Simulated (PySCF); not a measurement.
PySCF input for CH5BClNO, SMILES COB(N)Cl, ωB97X/def2-TZVP. Geometry optimised at B3LYP-D3(BJ)/def2-SVP. This is a generated structure with no PubChem entry under its InChIKey; it may be hypothetical. Other conformers were not sampled.

```python
import numpy as np
from pyscf import gto, scf, dft, lo
from pyscf.data import radii
from pyscf.prop.polarizability import rks as pol

mol = gto.M(
    atom='''
    B     0.19191677    0.07205647   -0.00000000
    Cl   -0.38556773    1.76621830    0.00000000
    O    -0.76085205   -0.89555678   -0.00000000
    C    -0.42458414   -2.26273028   -0.00000000
    H     0.15931596   -2.54062139    0.89701114
    H    -1.35409962   -2.85014314   -0.00000000
    H     0.15931596   -2.54062140   -0.89701113
    N     1.57567190   -0.17144983   -0.00000000
    H     2.24932816    0.58271039   -0.00000000
    H     1.98582502   -1.09633314   -0.00000000
    ''',
    basis='def2-TZVP',
    charge=0,
    spin=0,
    symmetry=True,
    max_memory=1600,
    verbose=4,
)
mf = dft.RKS(mol, xc='wb97x').density_fit(auxbasis='def2-universal-jkfit')
mf.grids.level = 3
mf.conv_tol = 1e-10
mf.max_cycle = 100
mf.kernel()
mf.analyze()

# [left out here: the lines that compute and print the populations, bond orders and multipoles]
```

Log of the run:

```
PySCF version 2.14.0

[INPUT] verbose = 4
[INPUT] num. atoms = 10
[INPUT] num. electrons = 48
[INPUT] charge = 0
[INPUT] spin (= nelec alpha-beta = 2S) = 0
[INPUT] symmetry True subgroup None
[INPUT] Mole.unit = angstrom
[INPUT] Symbol           X                Y                Z      unit          X                Y                Z       unit  Magmom
[INPUT]  1 B      0.191916770000   0.072056470000   0.000000000000 AA    0.362670134011   0.136166993803   0.000000000000 Bohr   0.0
[INPUT]  2 Cl    -0.385567730000   1.766218300000   0.000000000000 AA   -0.728617412170   3.337668863195   0.000000000000 Bohr   0.0
[INPUT]  3 O     -0.760852050000  -0.895556780000   0.000000000000 AA   -1.437801995814  -1.692357043197   0.000000000000 Bohr   0.0
[INPUT]  4 C     -0.424584140000  -2.262730280000   0.000000000000 AA   -0.802347741434  -4.275940522960   0.000000000000 Bohr   0.0
[INPUT]  5 H      0.159315960000  -2.540621390000   0.897011140000 AA    0.301063531672  -4.801078613312   1.695105385284 Bohr   0.0
[INPUT]  6 H     -1.354099620000  -2.850143140000   0.000000000000 AA   -2.558877427178  -5.385989950408   0.000000000000 Bohr   0.0
[INPUT]  7 H      0.159315960000  -2.540621400000  -0.897011130000 AA    0.301063531672  -4.801078632209  -1.695105366387 Bohr   0.0
[INPUT]  8 N      1.575671900000  -0.171449830000   0.000000000000 AA    2.977588353173  -0.323993222803   0.000000000000 Bohr   0.0
[INPUT]  9 H      2.249328160000   0.582710390000   0.000000000000 AA    4.250614186672   1.101163047038   0.000000000000 Bohr   0.0
[INPUT] 10 H      1.985825020000  -1.096333140000   0.000000000000 AA    3.752665419109  -2.071769375884   0.000000000000 Bohr   0.0

nuclear repulsion = 210.530949916891
point group symmetry = Cs
symmetry origin: [-7.87385934e-10  1.57477168e-09  3.93692944e-10]
symmetry axis x: [ 1.00000000e+00 -1.79248167e-10  4.54131222e-11]
symmetry axis y: [-1.79248167e-10 -1.00000000e+00  1.47588206e-10]
symmetry axis z: [-4.54131222e-11  1.47588169e-10  1.00000000e+00]
num. orbitals of irrep A' = 130
num. orbitals of irrep A" = 61
number of shells = 77
number of NR pGTOs = 287
number of NR cGTOs = 191
basis = def2-TZVP
ecp = {}


[settings echo left out]
init E= -656.883489451513
HOMO (A") = -0.336763935565674  LUMO (A') = 0.0421536586437882  gap/eV = 10.31087
cycle= 1 E= -656.222349840634  delta_E= 0.661  |g|= 0.666  |ddm|= 2.24
HOMO (A") = -0.317462209237096  LUMO (A') = 0.0856231939969021  gap/eV = 10.96851
cycle= 2 E= -656.239994879751  delta_E= -0.0176  |g|= 0.68  |ddm|= 0.704
HOMO (A") = -0.385891027991443  LUMO (A') = 0.0916334091011208  gap/eV = 12.99410
cycle= 3 E= -656.313809130706  delta_E= -0.0738  |g|= 0.0686  |ddm|= 0.314
HOMO (A") = -0.390890760337925  LUMO (A') = 0.0949356193200828  gap/eV = 13.22001
cycle= 4 E= -656.314675747191  delta_E= -0.000867  |g|= 0.033  |ddm|= 0.0607
HOMO (A") = -0.387738536513472  LUMO (A') = 0.095688042823717  gap/eV = 13.15471
cycle= 5 E= -656.314899061874  delta_E= -0.000223  |g|= 0.00701  |ddm|= 0.027
HOMO (A") = -0.388792900245294  LUMO (A') = 0.0953401426970757  gap/eV = 13.17393
cycle= 6 E= -656.314911084601  delta_E= -1.2e-05  |g|= 0.00256  |ddm|= 0.00822
HOMO (A") = -0.388401594251313  LUMO (A') = 0.0954557921596688  gap/eV = 13.16643
cycle= 7 E= -656.314912534692  delta_E= -1.45e-06  |g|= 0.000545  |ddm|= 0.00211
HOMO (A") = -0.388483939422432  LUMO (A') = 0.095422052410278  gap/eV = 13.16775
cycle= 8 E= -656.31491264942  delta_E= -1.15e-07  |g|= 0.000131  |ddm|= 0.00097
HOMO (A") = -0.388465533535195  LUMO (A') = 0.0954237552519714  gap/eV = 13.16730
cycle= 9 E= -656.314912657508  delta_E= -8.09e-09  |g|= 4.45e-05  |ddm|= 0.000246
HOMO (A") = -0.388471243274379  LUMO (A') = 0.095421853172418  gap/eV = 13.16740
cycle= 10 E= -656.314912658411  delta_E= -9.04e-10  |g|= 9.12e-06  |ddm|= 8.54e-05
HOMO (A") = -0.388471017218437  LUMO (A') = 0.0954217310646754  gap/eV = 13.16739
cycle= 11 E= -656.314912658453  delta_E= -4.18e-11  |g|= 3.75e-06  |ddm|= 1.75e-05
HOMO (A") = -0.388471053871452  LUMO (A') = 0.0954217924552552  gap/eV = 13.16740
Extra cycle  E= -656.314912658458  delta_E= -4.32e-12  |g|= 2.52e-06  |ddm|= 5.17e-06
converged SCF energy = -656.314912658458
**** SCF Summaries ****
Total Energy =                        -656.314912658457615
Nuclear Repulsion Energy =             210.530949916891188
One-electron Energy =                -1320.029348663603514
Two-electron Energy =                  453.183486088254767
Two-electron Coulomb Energy =          508.368240830113393
DFT Exchange-Correlation Energy =      -55.184754741858598
HOMO-LUMO gap [eV] =                    13.167395033712573
Wave-function symmetry = A'
occupancy for each irrep:     A'   A"
                              19    5
**** MO energy ****
MO #1 (A' #1), energy= -101.468321260703 occ= 2
MO #2 (A' #2), energy= -19.2117253931848 occ= 2
MO #3 (A' #3), energy= -14.3949621444548 occ= 2
MO #4 (A' #4), energy= -10.3181885971679 occ= 2
[...]
pop of  0 B 3dxz          0.00705
pop of  0 B 3dx2-y2       0.00353
pop of  0 B 4dxy          0.00063
pop of  0 B 4dyz          0.00009
pop of  0 B 4dz^2         0.00009
pop of  0 B 4dxz          0.00015
pop of  0 B 4dx2-y2       0.00097
pop of  0 B 4f-3          0.00050
pop of  0 B 4f-2          0.00004
pop of  0 B 4f-1          0.00103
pop of  0 B 4f+0          0.00082
pop of  0 B 4f+1          0.00069
pop of  0 B 4f+2          0.00008
pop of  0 B 4f+3          0.00089
pop of  1 Cl 1s           1.99999
pop of  1 Cl 2s           1.99973
pop of  1 Cl 3s           1.80937
pop of  1 Cl 4s           0.00326
pop of  1 Cl 5s           0.00017
pop of  1 Cl 2px          1.99993
pop of  1 Cl 2py          1.99991
pop of  1 Cl 2pz          1.99993
pop of  1 Cl 3px          1.89871
pop of  1 Cl 3py          1.52365
pop of  1 Cl 3pz          1.90011
pop of  1 Cl 4px          0.00244
pop of  1 Cl 4py          0.00380
pop of  1 Cl 4pz          0.00115
pop of  1 Cl 5px          0.00009
pop of  1 Cl 5py          0.00014
pop of  1 Cl 5pz          0.00011
pop of  1 Cl 6px          0.00013
pop of  1 Cl 6py          0.00012
pop of  1 Cl 6pz          0.00005
pop of  1 Cl 3dxy         0.00419
pop of  1 Cl 3dyz         0.00206
pop of  1 Cl 3dz^2        0.00260
pop of  1 Cl 3dxz         0.00053
pop of  1 Cl 3dx2-y2      0.00613
pop of  1 Cl 4dxy         0.00032
pop of  1 Cl 4dyz         0.00016
pop of  1 Cl 4dz^2        0.00002
pop of  1 Cl 4dxz         0.00005
pop of  1 Cl 4dx2-y2      0.00017
pop of  1 Cl 4f-3         0.00029
pop of  1 Cl 4f-2         0.00008
pop of  1 Cl 4f-1         0.00021
pop of  1 Cl 4f+0         0.00008
pop of  1 Cl 4f+1         0.00003
pop of  1 Cl 4f+2         0.00011
pop of  1 Cl 4f+3         0.00039
pop of  2 O 1s            1.99996
pop of  2 O 2s            1.53048
pop of  2 O 3s            0.00350
pop of  2 O 4s            0.00073
pop of  2 O 5s            0.00002
pop of  2 O 2px           1.75019
pop of  2 O 2py           1.30858
pop of  2 O 2pz           1.77154
pop of  2 O 3px           0.00407
pop of  2 O 3py           0.00466
pop of  2 O 3pz           0.00394
pop of  2 O 4px           0.00055
pop of  2 O 4py           0.00013
pop of  2 O 4pz           0.00046
pop of  2 O 3dxy          0.00337
pop of  2 O 3dyz          0.00006
pop of  2 O 3dz^2         0.00264
pop of  2 O 3dxz          0.00189
pop of  2 O 3dx2-y2       0.00169
pop of  2 O 4dxy          0.00025
pop of  2 O 4dyz          0.00008
pop of  2 O 4dz^2         0.00032
pop of  2 O 4dxz          0.00012
pop of  2 O 4dx2-y2       0.00008
pop of  2 O 4f-3          0.00028
pop of  2 O 4f-2          0.00004
pop of  2 O 4f-1          0.00022
pop of  2 O 4f+0          0.00016
pop of  2 O 4f+1          0.00014
pop of  2 O 4f+2          0.00005
pop of  2 O 4f+3          0.00034
pop of  3 C 1s            1.99991
pop of  3 C 2s            1.00772
pop of  3 C 3s            0.00315
pop of  3 C 4s            0.00111
pop of  3 C 5s            0.00009
pop of  3 C 2px           1.13034
pop of  3 C 2py           0.80259
pop of  3 C 2pz           1.13248
pop of  3 C 3px           0.00296
pop of  3 C 3py           0.00613
pop of  3 C 3pz           0.00373
pop of  3 C 4px           0.00022
pop of  3 C 4py           0.00062
pop of  3 C 4pz           0.00032
pop of  3 C 3dxy          0.00249
pop of  3 C 3dyz          0.00251
pop of  3 C 3dz^2         0.00137
pop of  3 C 3dxz          0.00181
pop of  3 C 3dx2-y2       0.00230
pop of  3 C 4dxy          0.00040
pop of  3 C 4dyz          0.00002
pop of  3 C 4dz^2         0.00015
pop of  3 C 4dxz          0.00015
pop of  3 C 4dx2-y2       0.00009
pop of  3 C 4f-3          0.00061
pop of  3 C 4f-2          0.00005
pop of  3 C 4f-1          0.00030
pop of  3 C 4f+0          0.00002
pop of  3 C 4f+1          0.00105
pop of  3 C 4f+2          0.00001
pop of  3 C 4f+3          0.00013
pop of  4 H 1s            0.89288
pop of  4 H 2s            0.00431
pop of  4 H 3s            0.00232
pop of  4 H 2px           0.00028
pop of  4 H 2py           0.00019
pop of  4 H 2pz           0.00081
pop of  5 H 1s            0.86189
pop of  5 H 2s            0.00542
pop of  5 H 3s            0.00256
pop of  5 H 2px           0.00070
pop of  5 H 2py           0.00027
pop of  5 H 2pz           0.00005
pop of  6 H 1s            0.89288
pop of  6 H 2s            0.00431
pop of  6 H 3s            0.00232
pop of  6 H 2px           0.00028
pop of  6 H 2py           0.00019
pop of  6 H 2pz           0.00081
pop of  7 N 1s            1.99993
pop of  7 N 2s            1.22537
pop of  7 N 3s            0.00190
pop of  7 N 4s            0.00095
pop of  7 N 5s            0.00002
pop of  7 N 2px           1.30860
pop of  7 N 2py           1.23793
pop of  7 N 2pz           1.69972
pop of  7 N 3px           0.00129
pop of  7 N 3py           0.00243
pop of  7 N 3pz           0.01745
pop of  7 N 4px           0.00041
pop of  7 N 4py           0.00079
pop of  7 N 4pz           0.00035
pop of  7 N 3dxy          0.00123
pop of  7 N 3dyz          0.00006
pop of  7 N 3dz^2         0.00282
pop of  7 N 3dxz          0.00001
pop of  7 N 3dx2-y2       0.00119
pop of  7 N 4dxy          0.00025
pop of  7 N 4dyz          0.00003
pop of  7 N 4dz^2         0.00024
pop of  7 N 4dxz          0.00005
pop of  7 N 4dx2-y2       0.00009
pop of  7 N 4f-3          0.00029
pop of  7 N 4f-2          0.00001
pop of  7 N 4f-1          0.00044
pop of  7 N 4f+0          0.00039
pop of  7 N 4f+1          0.00045
pop of  7 N 4f+2          0.00001
pop of  7 N 4f+3          0.00083
pop of  8 H 1s            0.73341
pop of  8 H 2s            0.00601
pop of  8 H 3s            0.00425
pop of  8 H 2px           0.00030
pop of  8 H 2py           0.00043
pop of  8 H 2pz           0.00129
pop of  9 H 1s            0.74795
pop of  9 H 2s            0.00498
pop of  9 H 3s            0.00391
pop of  9 H 2px           0.00022
pop of  9 H 2py           0.00057
pop of  9 H 2pz           0.00144
 [note: PySCF takes these on meta-Lowdin orbitals]
 ** Mulliken atomic charges  **
charge of    0B =      0.33837
charge of    1Cl =     -0.16025
charge of    2O =     -0.39056
charge of    3C =     -0.10483
charge of    4H =      0.09923
charge of    5H =      0.12911
charge of    6H =      0.09923
charge of    7N =     -0.50554
charge of    8H =      0.25431
charge of    9H =      0.24092
Dipole moment(X, Y, Z, Debye):  2.50920, -2.83800,  0.00000
Mulliken charges [ 0.3573 -0.2021 -0.2835 -0.2068  0.1167  0.1373  0.1167 -0.534   0.2566
  0.2417] spin [0. 0. 0. 0. 0. 0. 0. 0. 0. 0.]
lowdin charges [-1.2362  0.4945  0.3227 -0.3094  0.1099  0.1168  0.1099  0.0244  0.1877
  0.1796] spin [0. 0. 0. 0. 0. 0. 0. 0. 0. 0.]
meta_lowdin charges [ 0.3384 -0.1602 -0.3906 -0.1048  0.0992  0.1291  0.0992 -0.5055  0.2543
  0.2409] spin [0. 0. 0. 0. 0. 0. 0. 0. 0. 0.]
IAO charges [ 0.4032 -0.1571 -0.4156 -0.185   0.1257  0.1603  0.1257 -0.6216  0.2897
  0.2746] spin [0. 0. 0. 0. 0. 0. 0. 0. 0. 0.]
bond order B1-Cl2: Mayer 1.196, Wiberg (Lowdin) 2.008
bond order B1-O3: Mayer 1.280, Wiberg (Lowdin) 1.850
bond order B1-C4: Mayer 0.019, Wiberg (Lowdin) 0.262
bond order O3-C4: Mayer 0.919, Wiberg (Lowdin) 1.416
bond order C4-H5: Mayer 0.972, Wiberg (Lowdin) 0.930
bond order C4-H6: Mayer 0.980, Wiberg (Lowdin) 0.935
bond order C4-H7: Mayer 0.972, Wiberg (Lowdin) 0.930
bond order B1-N8: Mayer 1.292, Wiberg (Lowdin) 1.826
bond order Cl2-N8: Mayer -0.004, Wiberg (Lowdin) 0.103
bond order O3-N8: Mayer 0.004, Wiberg (Lowdin) 0.105
bond order B1-H9: Mayer 0.021, Wiberg (Lowdin) 0.135
bond order N8-H9: Mayer 0.914, Wiberg (Lowdin) 0.895
bond order B1-H10: Mayer 0.013, Wiberg (Lowdin) 0.130
bond order N8-H10: Mayer 0.918, Wiberg (Lowdin) 0.896
dipole / D [ 2.5092 -2.838   0.    ] traceless quadrupole (Buckingham) / D A [[ 2.0282  0.6833  0.    ]
 [ 0.6833  2.3853 -0.    ]
 [ 0.     -0.     -4.4135]]
ESP charges [ 0.5221 -0.2261 -0.328  -0.1355  0.0965  0.1196  0.0965 -0.878   0.3681
  0.3646]
Isotropic polarizability 48.8384755275
Polarizability anisotropy 18.0488113052
```

The run converged.

Cost: around 90 core-seconds (rough).
